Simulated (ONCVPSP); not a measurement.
Debugging a pseudopotential input (ruthenium, ONCVPSP 4.0.1)

Command:

```bash
oncvpspr.x < Ru.dat > Ru.out
```

Input:

```
# ATOM AND REFERENCE CONFIGURATION
# atsym  z   nc   nv     iexc    psfile
  Ru 44.00    7    3        4      upf
#
#   n    l    f
    1    0    2.00
    2    0    2.00
    2    1    6.00
    3    0    2.00
    3    1    6.00
    3    2   10.00
    4    0    2.00
    4    1    6.00
    4    2    7.00
    5    0    1.00
#
# PSEUDOPOTENTIAL AND OPTIMIZATION
# lmax
    3
#
#   l,   rc,      ep,       ncon, nbas, qcut
    0    2.25    0.00    4    7    3.10
    1    1.60    0.00    4    7    9.00
    2    1.55    0.00    4    9    6.80
    3    2.45    0.38    3    7   40.00
#
# LOCAL POTENTIAL
# lloc, lpopt,  rc(5),   dvloc0
    4    5    1.05    0.00
#
# VANDERBILT-KLEINMAN-BYLANDER PROJECTORs
# l, nproj, debl
    0    1    3.90
    1    1    2.00
    2    2    3.20
    3    2    3.60
#
# MODEL CORE CHARGE
# icmod, fcfact, rcfact
    0    0.00    0.00
#
# LOG DERIVATIVE ANALYSIS
# epsh1, epsh2, depsh
   -3.00    5.00    0.02
#
# OUTPUT GRID
# rlmax, drl
    6.00    0.01
#
# TEST CONFIGURATIONS
# ncnf
    4
# nvcnf
#   n    l    f
    3
    4    1    6.00
    4    2    7.00
    5    0    0.00
#
    3
    4    1    6.00
    4    2    6.00
    5    0    0.00
#
    3
    4    1    6.00
    4    2    5.00
    5    0    0.00
#
    4
    4    1    6.00
    4    2    6.00
    5    0    1.00
    5    1    1.00
#
```

This is an input that runs to its end, with one change: qcut of l = 3 set to 40.00. The unchanged file is no sound one. Note: ghosts flagged at negative energy: s at -256.6 eV, f7/2 at -206.0 eV, f5/2 at -201.0 eV; GHOST(+) flagged for s at 15.5 eV. A true bound ghost makes a file unfit for plane-wave use.

Question: How does the run end?

Answer: The program stops during the generation: "ERROR pspot: first pseudo wave function has node, program will stop".

```

   Wellstate for l =  3  n =  4 kap= -4
     eigenvalue =   0.3800
     asymptotic potential =   0.8800
     half-point radius =  7.2798

   Wellstate for l =  3  n =  7 kap= -4
     eigenvalue =   3.9800
     asymptotic potential =   4.4800
     half-point radius =  4.2594

Calculating optimized projector #   1

 for l=   3

    Fraction of norm inside rc  0.032604
    Optimizing pswf for qcut=  40.00 a_B^-1,  ecut= 800.00 Ha
    Residual kinetic energy error=  2.20-310 Ha
 ERROR pspot:  first pseudo wave function has node,          program will stop
 ERROR pspot: try changing psp parameters for this l
```

Timing: of two timed runs behind this (1 unconverged or failed), the shorter lasted 2.2 s of wall time and the longer 6.6 s, on one thread (processor not recorded).
